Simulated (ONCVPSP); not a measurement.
rubidium: ONCV pseudisation with PBE, scalar-relativistic reference atom.

Rb, optimised norm-conserving Vanderbilt (ONCV), made with ONCVPSP 4.0.1 (PBE, scalar-relativistic). Core [Ar] 3d10, reference 4s2 4p6 5p1. Waves: 4s: rc 2.25 bohr, ncon 4, nbas 8, qcut 6.7 1/bohr, 2 projectors, debl 3.3 Ha; 4p+5p: rc 2.35 bohr, ncon 3, nbas 6, qcut 7.4 1/bohr, 2 projectors; d scattering state at 0.18 Ha: rc 2.25 bohr, ncon 4, nbas 8, qcut 4 1/bohr, 2 projectors, debl 1.7 Ha. Local part: polynomial inside 1.40 bohr (lpopt 2, dvloc0 -1 Ha). Core correction: Teter function, fcfact 4.5, rcfact 1.05.

All-electron outer shells of the reference configuration (PBE, scalar-relativistic, ld1.x):

```json
{"shell": "4s", "level (eV)": "-33.33", "outermost node (bohr)": "0.62", "outermost maximum (bohr)": "1.25"}
{"shell": "4p", "level (eV)": "-17.37", "outermost node (bohr)": "0.64", "outermost maximum (bohr)": "1.42"}
{"shell": "5p", "level (eV)": "-1.35", "outermost node (bohr)": "2.18", "outermost maximum (bohr)": "6.29"}
```

Calculated quality:

* Cutoffs needed: 12 Ha and 15 Ha (the cutoffs (Ha) at which the residual kinetic energy of the hardest occupied pseudo-wave falls to 1 and 0.1 mHa per electron)
* Ghost test: no bound ghost flagged; no localised positive-energy state flagged
* Largest excitation error: +1.1 meV (all-electron minus pseudo) for 4s2 4p6 5s1 5p0, out of 4 test configurations
* rms error of d²Exc/dni dnj: 2.37 mHa without and 0.97 mHa with the model core

Generation and tests took about 4.6 s on one core of a shared server CPU.
